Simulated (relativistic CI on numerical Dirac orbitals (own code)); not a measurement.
**U2+: 6s photoemission**

Computed with this model: Dirac-Coulomb-Breit CI, separate exchange-only KLI orbitals for each configuration, QED by a radiative potential, valence Slater integrals scaled by 0.8, multiplet model of photoemission in the sudden approximation; configurations [Rn] 5f4 → [Xe] 4f14 5d10 5f4 6s 6p6; 300 K; Lorentzian 2 eV and Gaussian 0.6 eV FWHM. Energies are those of the free ion, without screening or charge transfer. The energies are binding energies and can lie tens of eV above those of solids. Without intra-shell correlation the exchange splitting of an s hole comes out too large, often by half or more. S is read from ⟨S²⟩ = S(S + 1).

Computed curve for free ion, scaled to 100 at the maximum (points under 2 are left out and the grid is thinned):

```
Energy (eV)  Intensity
       56.2        2.0
       56.6        2.2
       57.2        2.6
       57.6        2.9
       58.0        3.2
       58.6        3.9
       59.0        4.5
       59.6        5.6
       60.0        6.6
       60.4        7.8
       61.0       10.6
       61.4       13.3
       61.8       17.2
       62.4       26.9
       62.8       38.0
       63.2       55.0
       63.8       88.3
       64.2      100.0
       64.6       91.7
       65.2       64.3
       65.6       52.7
       66.2       49.8
       66.6       54.8
       67.0       61.2
       67.6       59.2
       68.0       47.6
       68.4       34.8
       69.0       21.3
       69.4       15.8
       69.8       12.1
       70.4        8.6
       70.8        7.0
       71.2        5.9
       71.8        4.6
       72.2        4.0
       72.8        3.3
       73.2        2.9
       73.6        2.6
       74.2        2.3
       74.6        2.0
```

The ground state has S = 1.90, and the centroid lies at 65.37 eV.
